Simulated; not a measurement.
The cluster Si₄C₆, relaxed as a singlet with RKS PBE-D4/def2-SVP, starting from the GFN2-xTB geometry. Force threshold 0.02 eV/Å.

The restricted singlet is unstable towards broken spin symmetry in Hartree–Fock (as tested in another run); at PBE-D4/def2-SVP this wasn't settled. The structure comes from a short search, and lower isomers may exist.

Start:

```xyz
10

Si   -0.785    0.621   -3.580
Si   -1.192   -2.534    1.416
Si    0.078   -0.875    2.267
Si    1.436    1.942    1.614
C     1.266    0.359    2.528
C     0.473    1.030   -1.037
C    -0.905   -0.757   -1.049
C    -0.407    0.277   -1.852
C    -1.199   -1.509   -0.129
C     1.236    1.447   -0.178
```

Estimate the energy that the relaxation releases and the steps that it takes.

291.7 kJ/mol, in 31 steps; 44 s on 4 threads of Arm Neoverse V2 on a shared host. No frequencies were taken in this run, so the end may be a saddle point.

Does the start keep its bonding?

Bonds formed: Si1–C7, Si3–C9, C5–C10 (atoms count from 1).

Predict the relaxed structure.


```xyz
10

Si   -1.153   -0.335   -2.995
Si   -1.437   -2.701    1.053
Si   -0.092   -0.902    1.670
Si    1.957    2.058    1.984
C     0.910    0.654    1.595
C     0.574    1.227   -0.803
C    -0.843   -0.696   -1.249
C    -0.153    0.538   -1.670
C    -0.849   -1.305    0.030
C     1.085    1.462    0.385
```
Bond lengths: 7 × C–Si 1.79 to 1.92 Å; 5 × C–C 1.32 to 1.47 Å; 1 × Si–Si 2.33 Å.
